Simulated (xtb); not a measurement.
Intended: C$_{6}$H$_{11}$O (SMILES [CH2]C(C)CC(C)=O), doublet, at a GFN2-xTB geometry, xtb with GFN2-xTB with ALPB(water).

Here is a job for xtb.
```
$ xtb mol.xyz --gfn 2 --chrg 0 --uhf 1 --alpb water --json

# file mol.xyz
18

C    -3.13004276    3.54596181   -0.68737074
C    -1.80079631    1.11764119   -0.85052145
C    -3.55926954   -1.11855667   -0.37614685
C     0.40582012    1.09751195    1.14049397
C     2.14087547   -1.10910787    0.65579683
C     4.27239874   -0.56683388   -1.15608525
O     1.82288636   -3.15603221    1.60923723
H    -4.68949560    3.77517019    0.58725734
H    -2.38010548    5.19776323   -1.59403231
H    -0.92243798    0.93078269   -2.71936270
H    -4.96693757   -1.23996664   -1.86839505
H    -4.53065469   -0.89207349    1.42062722
H    -2.50170433   -2.87790279   -0.32221939
H    -0.43399713    0.92908175    3.01368626
H     1.44558708    2.86942001    0.99808625
H     3.58370780    0.45606747   -2.79935350
H     5.17606251   -2.31566047   -1.74115051
H     5.66297032    0.61587671   -0.20604030
```

The log (banner, timings and long lists left out):

```
 242    -11.0996106 -0.857119E+00  0.213E+03   46.70       1.0  T
 243    -12.0600807 -0.960470E+00  0.214E+03   18.60       1.0  T
 244    -10.5776586  0.148242E+01  0.117E+03   29.49       1.0  T
 245    -10.4380624  0.139596E+00  0.648E+02    2.48       1.0  T
 246     -9.4852451  0.952817E+00  0.265E+03   11.32       1.0  T
 247     -7.4486686  0.203658E+01  0.570E+02    1.00       1.0  T
ERROR STOP

Error termination. Backtrace:
 248     -6.5739451  0.874724E+00  0.501E+03  304.12       1.0  T
 249    -12.4414085 -0.586746E+01  0.315E+03   46.63       1.0  T
 250    -11.3176775  0.112373E+01  0.243E+03   71.23       1.0  T

   *** convergence criteria cannot be satisfied within 250 iterations ***

         #    Occupation            Energy/Eh            Energy/eV
      -------------------------------------------------------------
         1        2.0000       -21982.3214846         -598169.4142
       ...           ...                  ...                  ...
        15        2.0000          -30.2953507            -824.3785
        16        2.0000           -9.1630186            -249.3384
        17        2.0000           -6.4622228            -175.8460
        18        2.0000           -5.9264051            -161.2657
        19        2.0000           -2.9615824             -80.5888
        20        2.0000           -2.4446698             -66.5229
        21        1.0000           -1.9474994             -52.9942 (HOMO)
        22                          0.6702483              18.2384 (LUMO)
        23                          1.2598602              34.2825
        24                          2.4443123              66.5131
        25                          2.8170207              76.6550
        26                          2.8722236              78.1572
       ...                                ...                  ...
        39                         72.2518895            1966.0740
      -------------------------------------------------------------
                  HL-Gap            2.6177477 Eh           71.2325 eV
             Fermi-level                  NaN Eh               NaN eV

########################################################################
[ERROR] Program stopped due to fatal error
-3- Single point calculation terminated
-2- xtb_calculator_singlepoint: Electronic structure method terminated
-1- scf: Self consistent charge iterator did not converge
########################################################################

abnormal termination of xtb
```

**Question.** What went wrong, and how is it mended?

**Answer.** Coordinates in bohr were typed where the program reads ångström. The run doesn't converge: `-1- scf: Self consistent charge iterator did not converge`. Mend: convert the coordinates to ångström or declare the unit.
```diff
-C    -3.13004276    3.54596181   -0.68737074
-C    -1.80079631    1.11764119   -0.85052145
-C    -3.55926954   -1.11855667   -0.37614685
-C     0.40582012    1.09751195    1.14049397
-C     2.14087547   -1.10910787    0.65579683
-C     4.27239874   -0.56683388   -1.15608525
-O     1.82288636   -3.15603221    1.60923723
-H    -4.68949560    3.77517019    0.58725734
-H    -2.38010548    5.19776323   -1.59403231
-H    -0.92243798    0.93078269   -2.71936270
-H    -4.96693757   -1.23996664   -1.86839505
-H    -4.53065469   -0.89207349    1.42062722
-H    -2.50170433   -2.87790279   -0.32221939
-H    -0.43399713    0.92908175    3.01368626
-H     1.44558708    2.86942001    0.99808625
-H     3.58370780    0.45606747   -2.79935350
-H     5.17606251   -2.31566047   -1.74115051
-H     5.66297032    0.61587671   -0.20604030
+C     -1.65634730     1.87644218    -0.36374093
+C     -0.95294037     0.59143025    -0.45007657
+C     -1.88348433    -0.59191470    -0.19904834
+C      0.21475076     0.58077831     0.60352342
+C      1.13290251    -0.58691461     0.34703274
+C      2.26085605    -0.29995557    -0.61177397
+O      0.96462992    -1.67010032     0.85157167
+H     -2.48157420     1.99773403     0.31076320
+H     -1.25949758     2.75053785    -0.84352557
+H     -0.48813316     0.49254899    -1.43902477
+H     -2.62839017    -0.65616209    -0.98871208
+H     -2.39751921    -0.47206496     0.75176355
+H     -1.32384492    -1.52292057    -0.17051116
+H     -0.22966139     0.49164889     1.59477409
+H      0.76497174     1.51843168     0.52816450
+H      1.89641650     0.24134051    -1.48135408
+H      2.73905432    -1.22539475    -0.92137717
+H      2.99671484     0.32590792    -0.10903183
```
The mended run converges to -22.43377 Eh.
